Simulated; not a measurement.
All-electron atom: neutral rutherfordium in [Rn] 5f14 6d2 7s2.

All-electron calculation, scalar-relativistic Kohn-Sham, exchange-only PBE, spin-polarised, spherical densities, point nucleus; open shells are filled with parallel spins first (spin-orbit coupling, left out, can overturn this in heavy ions). Program: a radial shooting solver on a logarithmic mesh with Libxc functionals.

Energy parts (eV):
total: -1048130.91
kinetic: 1322762.02
electron-nucleus: -2736748.27
Hartree: 381819.67
exchange: -15964.32

Orbitals (lengths in bohr, moments of r in powers of bohr):
orbital,occ.,eigenvalue (eV),<r>,<r^2>
1s up,1,-158317.8,0.01119,0.0001797
1s down,1,-158317.8,0.01119,0.0001797
2s up,1,-31109.81,0.04696,0.002643
2s down,1,-31109.79,0.04696,0.002643
2p up,3,-24408.09,0.04577,0.002577
2p down,3,-24408.07,0.04577,0.002577
3s up,1,-8148.827,0.1218,0.01705
3s down,1,-8148.827,0.1218,0.01705
3p up,3,-6341.173,0.1295,0.01950
3p down,3,-6341.174,0.1295,0.01950
3d up,5,-5087.468,0.1187,0.01646
3d down,5,-5087.459,0.1187,0.01646
4s up,1,-2219.828,0.2609,0.07683
4s down,1,-2219.814,0.2609,0.07683
4p up,3,-1633.985,0.2876,0.09388
4p down,3,-1633.972,0.2876,0.09388
4d up,5,-1156.158,0.2969,0.1013
4d down,5,-1156.142,0.2969,0.1013
4f up,7,-685.5823,0.2851,0.09408
4f down,7,-685.5700,0.2851,0.09408
5s up,1,-525.0803,0.5241,0.3071
5s down,1,-525.0498,0.5241,0.3071
5p up,3,-335.1782,0.5998,0.4037
5p down,3,-335.1587,0.5998,0.4038
5d up,5,-168.2286,0.6882,0.5376
5d down,5,-168.2115,0.6881,0.5374
5f up,7,-16.3885,0.9465,1.084
5f down,7,-16.2142,0.9402,1.066
6s up,1,-76.7034,1.140,1.453
6s down,1,-76.4006,1.137,1.444
6p up,3,-32.6945,1.468,2.432
6p down,3,-31.9790,1.458,2.397
6d up,2,-1.9037,2.913,10.66
6d down,0,-0.7604,3.222,13.87
7s up,1,-5.7049,3.278,12.25
7s down,1,-4.5080,3.399,13.30
7p up,0,-1.0973,5.829,40.04

The highest occupied level is 6d up at -1.904 eV. Summed over all electrons, <r^2> = 91.10 bohr^2, which gives a Langevin (diamagnetic) susceptibility term of -72.2 x 10^-6 cm^3/mol. The density falls to 0.001 e/bohr^3 at r = 5.02 bohr.

Time and hardware: the calculation behind this took 0.47 s on one thread (processor not recorded).
